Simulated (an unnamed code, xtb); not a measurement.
One start, two levels: Cu2F2, start arrangement: one intended bridge.

```xyz
4

Cu    -0.6289    -1.4627    -1.3178
Cu     0.1870     0.2667     0.5025
F      0.7450     0.6485     2.2743
F     -0.3031     0.5474    -1.4591
```
Charge 0, spin multiplicity 1.

With GFN2-xTB (xtb) the first stationary point (minimum) lies 0.87 eV below the start; the network of the start is kept, and the end is planar, 4 bonds (1 Cu with 2 neighbours, 1 Cu with 3 neighbours, 1 F with 1 neighbour, 1 F with 2 neighbours); point group Cs.

**Question.** What does B3LYP (VWN5)-D3(BJ)/def2-TZVP, restricted as run in the unnamed code give from the same start?

**Answer.** The same connectivity: the first stationary point (minimum) lies 0.56 eV below the start; the network of the start is kept, and the end is planar, 4 bonds (1 Cu with 2 neighbours, 1 Cu with 3 neighbours, 1 F with 1 neighbour, 1 F with 2 neighbours); point group Cs.
Distances (Å): Cu1–Cu2 2.451, Cu1–F4 1.932, Cu2–F3 1.753, Cu2–F4 1.864; angles (°): Cu2–Cu1–F4 48.6, Cu1–Cu2–F3 124.1, Cu1–Cu2–F4 51.0, F3–Cu2–F4 175.1, Cu1–F4–Cu2 80.4. B3LYP (VWN5)-D3(BJ): Another start of this set ends 0.059 eV lower at this level (planar, 4 bonds (2 Cu with 2 neighbours, 2 F with 2 neighbours); D2h). Bonds are judged by distance (1.2 times the sum of covalent radii, 1.32 for bridging hydrogen, 1.5 where pieces are held stiffly; atoms across a flat four-ring of two O, N, S or halogen bridges, and doubly bridged s-block atoms, are not joined).
